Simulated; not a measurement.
Input (wB97M-V/def2-TZVPD):

Input:
```yaml
crystal:
  periodic: [false, false, false]
  atoms:
    - {symbol: C, position_ang: [-1.54239160, 0.14966775, -0.06167306]}
    - {symbol: C, position_ang: [-0.21272039, -0.48333741, -0.22325539]}
    - {symbol: C, position_ang: [0.97966684, 0.23859983, -0.65101960]}
    - {symbol: O, position_ang: [0.89446574, -0.05956607, 0.82943703]}
    - {symbol: H, position_ang: [-2.08877611, -0.28467441, 0.77538915]}
    - {symbol: H, position_ang: [-2.11210549, -0.07007489, -0.97071802]}
    - {symbol: H, position_ang: [-1.48426528, 1.23432464, 0.03979722]}
    - {symbol: H, position_ang: [-0.16506973, -1.56499507, -0.25622852]}
    - {symbol: H, position_ang: [0.91132549, 1.29676390, -0.87149703]}
    - {symbol: H, position_ang: [1.82265005, -0.29118867, -1.07286526]}
    - {symbol: H, position_ang: [0.61318598, 0.72679204, 1.33631456]}
basis:
  gaussian:
    orbitals: def2-TZVPD
hamiltonian:
  xc: {name: wB97M-V}
total_charge: 1
output: {forces: true}
```

Output:

```
WARN dft: RAYON_NUM_THREADS=4 ignored (pool sized by the plan → 4); use --threads N
Functional definition: wB97M-V
integrals: 0.14 GiB planned
1063 factors; their error is unknown
integrals: 0.18 GiB planned
443 factors; integrals over basis functions are off by at most 7.1e-6 eV
mean field: 1.56 GiB planned
mean field evaluation 1: about -5255.5255 eV, gradient 6.2e1 eV
mean field evaluation 2: about -5257.8167 eV, gradient 5.5e1 eV
mean field evaluation 4: about -5262.9270 eV, gradient 2.2e0 eV
mean field evaluation 8: about -5262.9471 eV, gradient 3.4e-2 eV
mean field evaluation 16: about -5262.9065 eV, gradient 1.9e-4 eV
mean field -5262.90649084 eV, -193.4082462121 hartree, gradient 3.9e-5 eV, S^2 0.000000; 0 other end points of the search recorded, 0 dependent functions left out
the calculation of the forces begins
reference -5262.90654242 eV, -193.4082481076 hartree; 16, 16 occupied and 198, 198 virtual orbitals, 1063 factors
Total energy: -5262.90654242 eV, -193.4082481076 hartree
Atom 0 at    -1.542392     0.149668    -0.061673 Å, force    -0.048383     0.037132     0.008645 eV/Å
Atom 1 at    -0.212720    -0.483337    -0.223255 Å, force     0.202562     0.018356     0.148883 eV/Å
Atom 2 at     0.979667     0.238600    -0.651020 Å, force    -0.009614    -0.012182     0.141645 eV/Å
Atom 3 at     0.894466    -0.059566     0.829437 Å, force    -0.203676    -0.004842    -0.287649 eV/Å
Atom 4 at    -2.088776    -0.284674     0.775389 Å, force     0.029323     0.008465    -0.022081 eV/Å
Atom 5 at    -2.112105    -0.070075    -0.970718 Å, force     0.038249     0.006525     0.035192 eV/Å
Atom 6 at    -1.484265     1.234325     0.039797 Å, force     0.019379    -0.016617    -0.001286 eV/Å
Atom 7 at    -0.165070    -1.564995    -0.256229 Å, force     0.015547     0.017682     0.000919 eV/Å
Atom 8 at     0.911325     1.296764    -0.871497 Å, force    -0.022318    -0.011923     0.016961 eV/Å
Atom 9 at     1.822650    -0.291189    -1.072865 Å, force    -0.022024    -0.003668     0.017895 eV/Å
Atom 10 at     0.613186     0.726792     1.336315 Å, force     0.000956    -0.038928    -0.059124 eV/Å
Dipole moment:     0.050610     0.206283    -0.070395 e Å
```
